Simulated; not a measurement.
`BCC(B)O` → `BC(B)(C)O`  (isomerisation)

Gas-phase electronic energies from the program, PBE0-D4/def2-TZVP geometries. CCSD(T)/CBS is the MP2 limit (def2-TZVPP, def2-QZVPP) plus CCSD(T) − MP2 in def2-TZVPP, frozen cores. Functionals use def2-TZVPP. B3LYP here is the variant with VWN-RPA as its local correlation; programs differ in this. One conformer a species, not always the lowest.

`BCC(B)O`:

Cartesian coordinates in Å:
```
B 0.938 1.184 1.178
C 0.622 -0.120 0.400
C -0.449 -0.015 -0.723
B -0.655 -1.513 -1.057
O -1.626 0.611 -0.258
H 0.281 2.182 1.062
H 1.856 1.206 1.945
H 0.268 -0.806 1.195
H 1.553 -0.578 0.045
H -0.002 0.553 -1.552
H -1.570 -2.116 -0.579
H 0.179 -2.085 -1.697
H -1.396 1.496 0.043
```

`BC(B)(C)O`:

```xyz
13

B     0.898   -0.427   -1.401
C    -0.230   -0.295   -0.402
B     0.468   -0.317    1.005
C    -0.510    1.101    0.238
O    -1.396   -1.058   -0.572
H     0.993   -1.416   -2.065
H     1.732    0.429   -1.460
H     1.579    0.071    1.191
H    -0.141   -0.887    1.867
H    -1.586    1.254    0.216
H     0.056    1.907   -0.216
H    -0.269    1.149    1.348
H    -1.595   -1.510    0.252
```

**Question.** Is it downhill or uphill in electronic energy at CCSD(T)/CBS, and by how much? (An estimate is asked.)

**Answer.** The calculation gave: Downhill: ΔE = -0.09 eV.

**Question.** What do these levels give: PBE-D4, r2SCAN-D4, ωB97M-V, r2SCAN, B3LYP, MP2/def2-TZVPP, CCSD/def2-TZVPP, CCSD(T)/def2-TZVPP, HF/def2-QZVPP, MP2/def2-QZVPP, HF/CBS(def2), CCSD/CBS(def2)? (An estimate is asked.)

**Answer.** The calculation gave: PBE-D4 -0.28, r2SCAN-D4 -0.20, ωB97M-V -0.14, r2SCAN -0.19, B3LYP -0.02, MP2/def2-TZVPP -0.15, CCSD/def2-TZVPP 0.00, CCSD(T)/def2-TZVPP -0.07, HF/def2-QZVPP 0.35, MP2/def2-QZVPP -0.15, HF/CBS(def2) 0.35, CCSD/CBS(def2) -0.01 eV.

Largest T1 diagnostic among the species: 0.012.

From PBE to PBE0 (25 % exact exchange), in def2-TZVPP and without D4, ΔE moves by +0.06 eV. In def2-TZVPP, CCSD(T) changes the Hartree–Fock value by −0.43 eV (the triples alone add −0.07 eV) and MP2 changes it by −0.50 eV.

Wall times of runs on species here (13 atoms): PBE0-D4/def2-TZVPP single point (2 runs), 2.1 to 2.4 s each; r2SCAN-D4/def2-TZVPP single point (2 runs), 3.7 to 4.8 s each; B97M-V/def2-TZVPP single point, 8 s; MP2/def2-QZVPP single point (2 runs), 19 to 24 s each; PBE0-D4/def2-TZVP relaxation (2 runs), 42 to 81 s each; CCSD(T)/def2-TZVPP single point (2 runs), 2 to 2.5 min each. They ran on 4 threads of Arm Neoverse V2 (where recorded). Some hosts were shared with other jobs. The program was a development build.
